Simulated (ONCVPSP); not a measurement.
## PBEsol ONCV dataset for Be (Z = 4), scalar-relativistic all-electron reference.

* Element: beryllium
* Generator: ONCVPSP 4.0.1
* Type: optimised norm-conserving Vanderbilt (ONCV)
* Functional: PBEsol
* Relativity: scalar-relativistic
* Frozen core: [He]
* Valence charge: 2
* Reference configuration: 2s1.5 (charge +0.5)
* Partial waves: 2s: rc 1.90 bohr, ncon 3, nbas 6, qcut 3.1 1/bohr, 2 projectors, debl 3.5 Ha; p scattering state at 0.04 Ha: rc 1.95 bohr, ncon 5, nbas 8, qcut 4 1/bohr, 3 projectors, debl 0.9 Ha
* Local potential: polynomial inside 1.50 bohr (lpopt 1, dvloc0 -1 Ha)
* Core correction: Teter function, fcfact 2, rcfact 1.55

In the p channel the program set the typed energies aside and used 0.050, 0.950, 1.850 Ha.

All-electron outer shells of the reference configuration (PBEsol, scalar-relativistic, ld1.x):

```tsv
shell	level (eV)	outermost node (bohr)	outermost maximum (bohr)
1s	-110.80	–	0.27
2s	-9.41	0.59	1.97
```

Results:

* Cutoffs needed: 5.1 Ha and 22 Ha (the cutoffs (Ha) at which the residual kinetic energy of the hardest occupied pseudo-wave falls to 1 and 0.1 mHa per electron) The cutoffs count occupied waves only; projector 2 of the s channel, the hardest unoccupied one, needs 33 Ha at the loose tolerance.
* Ghost test: ghosts flagged at negative energy: p at -343.6 eV; no localised positive-energy state flagged; a true bound ghost makes a file unfit for plane-wave use
* Largest excitation error: +9.9 meV (all-electron minus pseudo) for 2s0 2p2, out of 4 test configurations
* rms error of d²Exc/dni dnj: 1.85 mHa without and 1.20 mHa with the model core

Generation and tests took about 4.6 s on one core of a shared server CPU.
